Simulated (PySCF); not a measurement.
Gas-phase reaction: 3 SnHCl3 + N → 3 SnCl2 + 3 Cl + NH3

Computed with PySCF and rigid-rotor harmonic-oscillator thermochemistry at 1 bar. † marks an energy on the PBE0/def2-TZVP geometry and frequencies; other levels use their own. CCSD(T) freezes the core. Open shells (unrestricted): N (multiplicity 4), Cl (multiplicity 2); the rest are closed-shell singlets. Spin-orbit splitting is ignored; it lowers the true energy and changes the entropy of Cl. Sn: scalar-relativistic def2 core potential, no spin-orbit coupling. SnHCl3: computed as isolated molecules; such fragments, hydroxides, amides, oligomers or adducts are transient or little studied in the gas. CCSD(T) isn't extrapolated to the basis-set limit.

| level | ΔH°(298 K), kJ |
|---|---|
| CCSD(T)/def2-TZVPP† | ? |
| HF/def2-TZVP† | 300 |
| PBE/def2-SVP | 172 |
| PBE/def2-TZVP† | ? |
| PBE0/def2-QZVP† | 220 |
| PBE0/def2-TZVP | ? |
| ωB97M-V/def2-TZVP† | 262 |

Problem. Some entries are withheld; supply them.

Solution. 
- CCSD(T)/def2-TZVPP†, ΔH°(298 K), kJ: 265
- PBE/def2-TZVP†, ΔH°(298 K), kJ: 162
- PBE0/def2-TZVP, ΔH°(298 K), kJ: 228
